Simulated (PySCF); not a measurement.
Can point charges reproduce the dipole moment of B(H2O)Me3, `CB(C)(C)<-O`?

Coordinates (PBE0-D3(BJ)/def2-SVP, Å) and charges (e) from the PBE0/pcSseg-1 density (PySCF):

| atom | x | y | z | Mulliken | IAO | Hirshfeld | ESP-fitted |
| --- | --- | --- | --- | --- | --- | --- | --- |
| B1 | -0.070 | -0.001 | -0.069 | +0.3169 | +0.2381 | +0.1158 | +0.9149 |
| O2 | -0.079 | -0.002 | 1.738 | -0.3398 | -0.4874 | -0.1129 | -0.7031 |
| H3 | 0.451 | 0.761 | 2.005 | +0.2599 | +0.3818 | +0.2053 | +0.4210 |
| H4 | 0.435 | -0.779 | 2.000 | +0.2599 | +0.3818 | +0.2051 | +0.4194 |
| C5 | 1.506 | -0.011 | -0.392 | -0.4837 | -0.5608 | -0.2130 | -0.7792 |
| H6 | 1.640 | -0.022 | -1.488 | +0.1231 | +0.1497 | +0.0369 | +0.1589 |
| H7 | 2.037 | -0.906 | -0.017 | +0.0921 | +0.1141 | +0.0165 | +0.1132 |
| H8 | 2.049 | 0.882 | -0.031 | +0.0929 | +0.1144 | +0.0167 | +0.1137 |
| C9 | -0.844 | 1.368 | -0.375 | -0.4743 | -0.5544 | -0.2100 | -0.6301 |
| H10 | -0.926 | 1.491 | -1.469 | +0.1161 | +0.1445 | +0.0340 | +0.1027 |
| H11 | -0.322 | 2.270 | -0.008 | +0.0887 | +0.1142 | +0.0173 | +0.0943 |
| H12 | -1.872 | 1.382 | 0.023 | +0.1089 | +0.1300 | +0.0234 | +0.1078 |
| C13 | -0.860 | -1.359 | -0.379 | -0.4747 | -0.5547 | -0.2099 | -0.6674 |
| H14 | -1.887 | -1.365 | 0.021 | +0.1090 | +0.1300 | +0.0234 | +0.1175 |
| H15 | -0.347 | -2.269 | -0.019 | +0.0887 | +0.1141 | +0.0173 | +0.1046 |
| H16 | -0.946 | -1.474 | -1.474 | +0.1163 | +0.1448 | +0.0342 | +0.1118 |

Compute μ = Σ q r for each scheme (1 e·Å = 4.803 D) and compare with the dipole of the full density.

The full density gives (1.59, -0.02, 3.06) D, 3.45 D in size; dipole vectors point from the negative to the positive end.

```
    scheme    μx     μy    μz  size (D)  share of the full size (%)  angle to the full dipole (°)
  Mulliken  1.00  -0.01  2.16      2.38                          69                             3
       IAO  1.62  -0.03  3.13      3.53                         102                             0
 Hirshfeld  0.89  -0.02  3.38      3.50                         101                            13
ESP-fitted  1.58  -0.02  3.06      3.45                         100                             0
```

Which set comes closest?

Length of the difference vector: ESP-fitted 0.01 D, IAO 0.08 D, Hirshfeld 0.77 D, Mulliken 1.08 D. Closest: ESP-fitted. ESP charges are fitted to the potential around the molecule, whose slowest-falling term is the dipole's. 

What is left for the Hirshfeld atoms' own dipoles?

The Hirshfeld atoms' densities add up to the full density, so μ = Σ q r + Σ (atomic dipoles). The atomic dipoles sum to (1.59, -0.02, 3.06) − (0.89, -0.02, 3.38) = (0.70, 0.00, -0.32) D, 0.77 D in size.

With the origin at the mean of the coordinates, (-0.002, -0.002, 0.004) Å, which are the largest single terms, by size, of the IAO dipole along the direction of the full one?

H3 +3.63, H4 +3.63, O2 -3.52, C9 +1.95, C13 +1.94 D; all 16 atoms together +3.53 D. The single terms depend on the origin, their sum doesn't.

Give the size of the full dipole in other units.

3.45 D = 1.358 au = 0.719 e·Å = 11.51 × 10⁻³⁰ C·m.

Isolated species at its PBE0-D3(BJ)/def2-SVP geometry, gas phase.

Cost: the PBE0/pcSseg-1 NMR shielding run behind this (16 atoms in its input) needed 16 s (wall time) on one thread of Arm Neoverse V1, with a peak memory of 0.7 GiB. The host was shared with other jobs.
